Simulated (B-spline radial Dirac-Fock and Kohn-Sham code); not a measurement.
The computed values come from a radial finite-basis atomic code: Dirac-Fock (average of configuration) total-energy differences with a finite nucleus, the Breit interaction including its frequency dependence, and self-energy and vacuum-polarisation corrections. Free atoms and ions in their tabulated ground configurations, energies from the vacuum level.

**Question.** Order these levels by binding energy, lowest first.
A. Sm 4p3/2
B. Fm⁵⁺ 5d3/2
C. Si⁵⁺ 2s
D. Cf⁶⁺ 5d3/2
E. Yb⁵⁺ 4d5/2
F. Sr 3s

**Answer.** B (229.0 eV), D (234.3 eV), C (254.6 eV), A (261.8 eV), E (269.4 eV), F (369.8 eV).
